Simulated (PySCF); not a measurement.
Si(vinyl)2(OEt)2, C₈H₁₆O₂Si.
Bonds: Si1–C2, Si1–C7, Si1–O12, Si1–O20, C2–C3, C7–C8, O12–C13, C13–C14, O20–C21, C21–C22. Hydrogens: H4 on C2; H5, H6 on C3; H9 on C7; H10, H11 on C8; H15, H16 on C13; H17, H18, H19 on C14; H23, H24 on C21; H25, H26, H27 on C22.

Method: PBE0-D3(BJ)/def2-SVP geometry optimisation, gas phase (PySCF).

Problem. What internal coordinates does the optimisation give?

Solution. 
| bond | length (Å) |
| --- | --- |
| Si1–C2, Si1–C7 | 1.861 |
| Si1–O12 | 1.667 |
| Si1–O20 | 1.655 |
| C2–C3, C7–C8 | 1.338 |
| C2–H4, C7–H9 | 1.099 |
| C3–H5, C8–H10 | 1.096 |
| C3–H6 | 1.096 |
| C8–H11 | 1.096 |
| O12–C13, O20–C21 | 1.406 |
| C13–C14, C21–C22 | 1.511 |
| C13–H15 and 3 like bonds | 1.107 |
| C14–H17 and 5 like bonds | 1.100 |

Bonds in one row agree within 0.01 Å and their mean is given. A selection of angles:
| angle | degrees |
| --- | --- |
| C2–Si1–C7 | 111.5 |
| C2–Si1–O12 | 113.2 |
| C2–Si1–O20 | 106.0 |
| C7–Si1–O12 | 107.7 |
| O12–Si1–O20 | 105.6 |
| Si1–C2–C3 | 122.3 |
| Si1–C7–C8 | 123.3 |
| Si1–O12–C13 | 125.9 |
| O12–C13–C14 | 109.7 |

Torsions: C7–Si1–C2–C3 -122° (anticlinal); C2–Si1–C7–C8 9° (synperiplanar); C2–Si1–O12–C13 70° (synclinal); C2–Si1–O20–C21 172° (antiperiplanar); Si1–O12–C13–C14 161° (antiperiplanar); Si1–O20–C21–C22 -168° (antiperiplanar). The mirror-image conformer, all signs reversed, is as good.

The C–C distances run from 1.338 Å (C2–C3) to 1.511 Å (C13–C14), a spread of 0.173 Å. Si1 (silicon bonded to 2 C and 2 O) is distorted tetrahedral (angles from 105.6° to 113.2°). Of the pairs four or more bonds apart, H5···O20 is among the closest relative to their van der Waals radii: 2.58 Å, 95 % of the sum of Bondi's values.

Point group: C1 (no symmetry element, even within 0.4 Å). Stationary, but not proved a minimum. The numbers are those of one conformer (C7–Si1–C2–C3 -122°, C2–Si1–C7–C8 9°, C2–Si1–O12–C13 70°, C2–Si1–O20–C21 172°, Si1–C2–C3–H 1° and -179°).

Run time: the PBE0-D3(BJ)/def2-SVP geometry optimisation behind this (27 atoms in its input) took 2.4 min on 2 threads of AMD EPYC 9R45, with a peak memory of 1.6 GiB. The host was shared with other jobs, which can slow a run.
